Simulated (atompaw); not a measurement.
**Scattering properties, PAW (atompaw) potential for Ni (Z = 28)**

nickel, PAW, made with atompaw 4.2.0.5 (PBEsol, scalar-relativistic). Core [Ar], reference 3d9 4s1 4p0. Waves: 4s (bound): rc 2.20 bohr; 4s channel at 1.35 Ry: rc 2.20 bohr; 4p (bound, empty): rc 2.20 bohr; 4p channel at 0.4 Ry: rc 2.20 bohr; 3d (bound): rc 0.95 bohr; 3d channel at 0.25 Ry: rc 0.95 bohr. Local part: bessel scheme, radius 1.50 bohr. Core correction: smooth core density matched at 1.45 bohr. Augmentation charge: besselshape compensation charge, radius 1.90 bohr; PAW radius 2.20 bohr; waves and projectors: custom rrkj vanderbiltortho.

The phase is arctan(r·u′/u) with u = r·R(r), unwrapped; energies in Ry, scanned from -2 to 5 Ry. A pole is an energy at which the radial function vanishes at the test radius. The pseudo phase is shifted by a multiple of π to meet the all-electron one at the reference energy, and phase errors are pseudo minus all-electron; the curves can meet again beyond the range given. Levels narrower than the energy grid can be missing from the lists of poles.

| channel | radius (bohr) | reference energy (Ry) | poles, all-electron | poles, pseudo | unbroken range about the reference energy with phases within 0.05 rad | phase error 1 Ry above the reference energy (rad) |
| --- | --- | --- | --- | --- | --- | --- |
| s | 2.22 | -0.33 | 2.77 | 2.76 | the whole range | -0.000 |
| p | 2.22 | -0.05 | 4.02 | 3.51 | below 3.6 | -0.001 |
| d | 2.22 | -0.34 | -0.11 | -0.11 | the whole range | +0.000 |

Phases in the p channel:

```json
{"E (Ry)": "-2.00", "all-electron": "1.242", "pseudo": "1.240"}
{"E (Ry)": "-1.52", "all-electron": "1.194", "pseudo": "1.193"}
{"E (Ry)": "-1.04", "all-electron": "1.124", "pseudo": "1.124"}
{"E (Ry)": "-0.56", "all-electron": "1.012", "pseudo": "1.012"}
{"E (Ry)": "-0.08", "all-electron": "0.806", "pseudo": "0.806"}
{"E (Ry)": "0.40", "all-electron": "0.373", "pseudo": "0.373"}
{"E (Ry)": "0.88", "all-electron": "-0.377", "pseudo": "-0.377"}
{"E (Ry)": "1.36", "all-electron": "-0.947", "pseudo": "-0.949"}
{"E (Ry)": "1.84", "all-electron": "-1.219", "pseudo": "-1.224"}
{"E (Ry)": "2.32", "all-electron": "-1.360", "pseudo": "-1.369"}
{"E (Ry)": "2.80", "all-electron": "-1.446", "pseudo": "-1.462"}
{"E (Ry)": "3.28", "all-electron": "-1.505", "pseudo": "-1.536"}
{"E (Ry)": "3.76", "all-electron": "-1.550", "pseudo": "-1.615"}
{"E (Ry)": "4.24", "all-electron": "-1.587", "pseudo": "-1.784"}
{"E (Ry)": "4.72", "all-electron": "-1.620", "pseudo": "-3.885"}
```

Timing: the atompaw run behind this took 6.4 s of wall time on one thread (processor not recorded).
